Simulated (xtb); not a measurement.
C$_{3}$H$_{12}$InN, charge +1, doublet, from a rough starting geometry (GFN-xTB shapes and energies of metal compounds can be far from the true ones) (a state made from the parent by changing its charge; the spin is typed, not shown lowest); GFN2-xTB (xtb).

Here is a job for xtb.
```
$ xtb mol.xyz --gfn 2 --chrg 1 --uhf 1 --opt vtight --json

# file mol.xyz
17

In    -0.36436121     0.22662531     0.27357471
C      0.13280459     2.37208245    -0.19148252
H      0.95046827     2.38264203    -0.83576574
H      0.37087886     2.79660109     0.76266907
H     -0.69871536     2.85235875    -0.62081688
C      0.43158704    -0.76542089     2.17390533
H      0.91287886     0.05966439     2.84018438
H      1.16279253    -1.51500008     1.88506138
H     -0.34659468    -1.22526504     2.75167086
C     -2.03766224    -0.79634291    -0.79831482
H     -2.81288955    -0.04659789    -1.09342681
H     -2.53297765    -1.54969736    -0.14487176
H     -1.66297418    -1.26753663    -1.67057265
N      1.41878754    -0.75506917    -1.20346543
H      1.54912872    -1.77616338    -1.06059065
H      2.28540306    -0.28871239    -0.99920273
H      1.17311046    -0.65203483    -2.16937315
```

Problem. What does xtb print? Leave out banner, timings and long lists.

Solution. 
```
   ID    Z sym.   atoms
    1   49 In     1
    2    6 C      2, 6, 10
    3    1 H      3-5, 7-9, 11-13, 15-17
    4    7 N      14

           -------------------------------------------------
          |                Calculation Setup                |
           -------------------------------------------------

           -------------------------------------------------
          |                 G F N 2 - x T B                 |
           -------------------------------------------------

          ...................................................
          :                      SETUP                      :
          :.................................................:
          :  # basis functions                  38          :
          :  # atomic orbitals                  37          :
          :  # shells                           23          :
          :  # electrons                        31          :
          :  max. iterations                   250          :
          :  Hamiltonian                  GFN2-xTB          :
          :  restarted?                      false          :
          :  GBSA solvation                  false          :
          :  PC potential                    false          :
          :  electronic temp.          300.0000000     K    :
          :  accuracy                    1.0000000          :
          :  -> integral cutoff          0.2500000E+02      :
          :  -> integral neglect         0.1000000E-07      :
          :  -> SCF convergence          0.1000000E-05 Eh   :
          :  -> wf. convergence          0.1000000E-03 e    :
          :  Broyden damping             0.4000000          :
          :  net charge                          1          :
          :  unpaired electrons                  1          :
          ...................................................

 iter      E             dE          RMSdq      gap      omega  full diag
   1    -16.0031273 -0.160031E+02  0.594E+00    3.71       0.0  T
   2    -16.3081055 -0.304978E+00  0.743E+00    3.94       1.0  T
   3    -16.3138862 -0.578071E-02  0.583E+00    3.96       1.0  T
   4    -16.1079304  0.205956E+00  0.643E+00    3.43       1.0  T
   5    -16.2573135 -0.149383E+00  0.379E+00    3.63       1.0  T
   6    -16.3280217 -0.707082E-01  0.263E+00    3.87       1.0  T
   7    -16.3384729 -0.104512E-01  0.185E+00    4.03       1.0  T
   8    -16.3440881 -0.561521E-02  0.150E+00    4.06       1.0  T
   9    -16.3683104 -0.242223E-01  0.888E-01    4.10       1.0  T
  10    -16.3738381 -0.552761E-02  0.436E-01    4.12       1.0  T
  11    -16.3759437 -0.210564E-02  0.213E-01    4.13       1.0  T
  12    -16.3762440 -0.300256E-03  0.142E-01    4.13       1.0  T
  13    -16.3763758 -0.131850E-03  0.673E-02    4.13       1.0  T
  14    -16.3763209  0.549078E-04  0.952E-02    4.13       1.0  T
  15    -16.3763889 -0.680224E-04  0.570E-02    4.13       1.0  T
  16    -16.3764277 -0.387734E-04  0.785E-03    4.13       3.1  T
  17    -16.3764281 -0.416784E-06  0.429E-03    4.13       5.7  T
  18    -16.3764283 -0.206017E-06  0.659E-04    4.13      36.8  T
  19    -16.3764283 -0.460960E-08  0.164E-04    4.13     147.9  T

   *** convergence criteria satisfied after 19 iterations ***

         :::::::::::::::::::::::::::::::::::::::::::::::::::::
         ::                     SUMMARY                     ::
         :::::::::::::::::::::::::::::::::::::::::::::::::::::
         :: total energy             -16.150097277147 Eh    ::
         :: gradient norm              0.095415778163 Eh/a0 ::
         :: HOMO-LUMO gap              4.132371716523 eV    ::
         ::.................................................::
         :: SCC energy               -16.376348145791 Eh    ::
         :: -> isotropic ES            0.089540896577 Eh    ::
         :: -> anisotropic ES         -0.010288559151 Eh    ::
         :: -> anisotropic XC          0.013762606791 Eh    ::
[...]
 * total energy  :   -16.1639930 Eh     change       -0.3703252E-06 Eh
 * total energy  :   -16.1639934 Eh     change       -0.4450789E-06 Eh
 * total energy  :   -16.1639943 Eh     change       -0.8563720E-06 Eh
 * total energy  :   -16.1639953 Eh     change       -0.1091415E-05 Eh
 * total energy  :   -16.1639961 Eh     change       -0.7764035E-06 Eh
 * total energy  :   -16.1639968 Eh     change       -0.6455716E-06 Eh
 * total energy  :   -16.1639976 Eh     change       -0.8531554E-06 Eh
 * total energy  :   -16.1639985 Eh     change       -0.9223322E-06 Eh
 * total energy  :   -16.1639989 Eh     change       -0.4010380E-06 Eh
 * total energy  :   -16.1639991 Eh     change       -0.1502995E-06 Eh
 * total energy  :   -16.1639992 Eh     change       -0.1130313E-06 Eh
 * total energy  :   -16.1639993 Eh     change       -0.9779066E-07 Eh
   *** GEOMETRY OPTIMIZATION CONVERGED AFTER 113 ITERATIONS ***
         :: total energy             -16.163999305086 Eh    ::
[...]
      -------------------------------------------------------------
                  HL-Gap            0.1287370 Eh            3.5031 eV
             Fermi-level           -0.4989621 Eh          -13.5774 eV

     #   Z          covCN         q      C6AA      α(0)
     1  49 In       3.096     0.187   274.398    31.254
     2   6 C        3.579    -0.138    23.974     7.111
     3   1 H        0.925     0.112     1.677     2.025
     4   1 H        0.925     0.114     1.666     2.018
     5   1 H        0.926     0.099     1.790     2.092
     6   6 C        3.581    -0.140    23.998     7.112
     7   1 H        0.925     0.117     1.640     2.003
     8   1 H        0.926     0.099     1.794     2.095
     9   1 H        0.925     0.108     1.713     2.047
    10   6 C        3.620    -0.161    24.139     7.084
    11   1 H        0.925     0.103     1.761     2.075
    12   1 H        0.925     0.105     1.738     2.062
    13   1 H        0.925     0.106     1.732     2.058
    14   7 N        3.216    -0.351    29.017     8.000
    15   1 H        0.860     0.214     1.037     1.595
    16   1 H        0.860     0.213     1.041     1.598
    17   1 H        0.860     0.211     1.051     1.606

 Mol. C6AA /au·bohr⁶  :       2628.065998
 Mol. C8AA /au·bohr⁸  :     126372.490387
 Mol. α(0) /au        :         83.834927

Wiberg/Mayer (AO) data.
largest (>0.10) Wiberg bond orders for each atom

 ---------------------------------------------------------------------------
     #   Z sym  total        # sym  WBO       # sym  WBO       # sym  WBO
 ---------------------------------------------------------------------------
     1  49 In   2.765 --    10 C    0.812     6 C    0.565     2 C    0.559
                            14 N    0.389
     2   6 C    3.784 --     5 H    0.947     4 H    0.943     3 H    0.941
                             1 In   0.559     6 C    0.193    10 C    0.163
     3   1 H    0.987 --     2 C    0.941
     4   1 H    0.987 --     2 C    0.943
     5   1 H    0.990 --     2 C    0.947
     6   6 C    3.796 --     8 H    0.945     9 H    0.944     7 H    0.939
                             1 In   0.565     2 C    0.193    10 C    0.173
     7   1 H    0.986 --     6 C    0.939
     8   1 H    0.990 --     6 C    0.945
     9   1 H    0.988 --     6 C    0.944
    10   6 C    3.987 --    11 H    0.935    12 H    0.929    13 H    0.928
                             1 In   0.812     6 C    0.173     2 C    0.163
    11   1 H    0.989 --    10 C    0.935
    12   1 H    0.988 --    10 C    0.929
    13   1 H    0.988 --    10 C    0.928
    14   7 N    3.291 --    17 H    0.938    16 H    0.937    15 H    0.937
                             1 In   0.389
    15   1 H    0.954 --    14 N    0.937
    16   1 H    0.954 --    14 N    0.937
    17   1 H    0.955 --    14 N    0.938
 ---------------------------------------------------------------------------

Topologies differ in total number of bonds
Writing topology from bond orders to xtbtopo.mol

molecular dipole:
                 x           y           z       tot (Debye)
 q only:        0.541      -0.164      -0.322
   full:        0.728      -0.258      -0.466       2.293
molecular quadrupole (traceless):
                xx          xy          yy          xz          yz          zz
 q only:        0.383      -0.092      -0.998      -0.198       4.085       0.616
  q+dip:        0.900      -0.667      -1.570      -1.153       4.839       0.670
   full:        0.556      -2.340      -1.293      -3.264       3.244       0.737

optimized geometry written to: xtbopt.xyz

           -------------------------------------------------
          | TOTAL ENERGY              -16.163999305086 Eh   |
          | GRADIENT NORM               0.000108774939 Eh/α |
          | HOMO-LUMO GAP               3.503111400171 eV   |
           -------------------------------------------------

normal termination of xtb
```
